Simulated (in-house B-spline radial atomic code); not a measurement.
## Solving the quasi-particle equation for 6s of Rn6+

Configuration [Xe] 4f14 5d10 6s2, start PBE0; correlation leaves out the 9 deepest shells. Computed with an all-electron radial atomic-structure program (B-spline basis): all electrons, scalar-relativistic (spin-free one-electron X2C), finite nucleus, each spin shell either full or empty, empty states to l = 9 with an (l + 1/2)⁻⁴ tail; G0W0 by contour deformation at full frequency.

At the mean-field level ε = -86.182 eV the matrix elements are Σx = -23.985 eV, v_xc = -21.572 eV and Σc(ε) = -2.802 eV, and the slope of the correlation self-energy is dΣc/dω = -0.0312. The quasi-particle energy solves E = ε + Σx − v_xc + Σc(E).

(1) What does the linearised equation give?

(2) How does that compare with the full solution and with static screening?

## Answers

(1) Z = 1/(1 − dΣc/dω) = 1/1.0312 = 0.9697. The first-order shift is Σx − v_xc + Σc(ε) = -23.985 − (-21.572) + (-2.802) = -5.215 eV, so E ≈ ε + Z × shift = -86.182 + 0.9697 × (-5.215) = -91.239 eV.

(2) Solving the equation at full frequency dependence gives E = -91.245 eV, where Σc = -2.650 eV and the weight is 0.972; the linearised value is off by 6 meV. Leaving Z out would give -91.397 eV. Static COHSEX puts -4.835 eV in place of Σc and gives -93.430 eV, 2.18 eV deeper.

Time and hardware: the calculation behind this took 10 s of wall time on one thread of Arm Neoverse N1. The host was shared, so the time is rough.
